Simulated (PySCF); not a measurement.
The vertical singlet excitations below were computed for one of the candidates. Theory: TDDFT CAM-B3LYP/def2-SVPD, vertical, gas phase, core orbitals frozen in the response (PySCF 2.14.0, density-fitted response routines). Geometries: GFN2-xTB, one conformer each.

| state | E (eV) | f | main configurations (H = HOMO, L = LUMO) |
| --- | --- | --- | --- |
| S1 | 7.33 | 0.0006 | H→L (77%) |
| S2 | 7.41 | 0.0035 | H-1→L (76%) |
| S3 | 7.77 | 0.0005 | H-2→L (35%), H-2→L+5 (15%), H-2→L+4 (11%) |
| S4 | 8.13 | 0.0030 | H-3→L (14%), H-2→L+5 (13%), H-3→L+2 (12%) |
| S5 | 8.19 | 0.0042 | H-3→L+5 (18%), H-2→L+2 (12%), H-3→L (11%) |
| S6 | 8.38 | 0.036 | H→L+1 (67%), H→L (8%) |
| S7 | 8.46 | 0.037 | H-1→L+1 (64%), H-1→L+2 (10%) |
| S8 | 9.03 | 0.017 | H→L+2 (76%) |

Triplets computed (Tamm–Dancoff): 6.47, 6.65, 6.75 eV.

Orbital energies (eV): HOMO-3 -11.34, HOMO-2 -11.09, HOMO-1 -10.32, HOMO -10.30, LUMO 0.92, LUMO+1 1.02, LUMO+2 1.54.

Task: Which structure fits?
A. `C[C@@H](Cl)[C@@H](C)C#N`
B. `C=CC(C=C)C=C`
C. `C=C/C=C\CC=C`

Result: A. Its S1, at 7.33 eV, is the highest among the candidates; the nearest of the others has S1 at 6.83 eV. S1 is HOMO→LUMO (77%). Löwdin shares by element: HOMO (one of a set within 0.03 eV) chlorine 73%, carbon 12% or more, hydrogen 5% or more; LUMO chlorine 40%, carbon 24% or more, nitrogen 10% (atoms not listed hold the other 26%). At the same level the other candidates give, for their lowest levels:
- `C=CC(C=C)C=C`: 6.83 eV (f 0.114); 6.84 eV (f 0.374); 7.21 eV (f 0.061); 7.35 eV (f 0.059); 7.48 eV (f 0.078); T1 4.40 eV; HOMO -8.76, LUMO 0.81 eV
- `C=C/C=C\CC=C`: 5.65 eV (f 0.887); 6.62 eV (f 0.012); 6.64 eV (f 0.005); 6.82 eV (f 0.010); 6.98 eV (f 0.022); T1 3.20 eV; HOMO -7.82, LUMO 0.20 eV

The values belong to the conformer `[CH3:1][C@@H:2]([Cl:3])[C@@H:4]([CH3:5])[C:6]#[N:7]`: C1–C2–C4–C5 -56°.

Time and hardware: 3 timed runs behind this (TDDFT CAM-B3LYP/def2-SVPD; inputs of 15 to 17 atoms) took 21 to 60 s of wall time each, on one thread (processor not recorded).
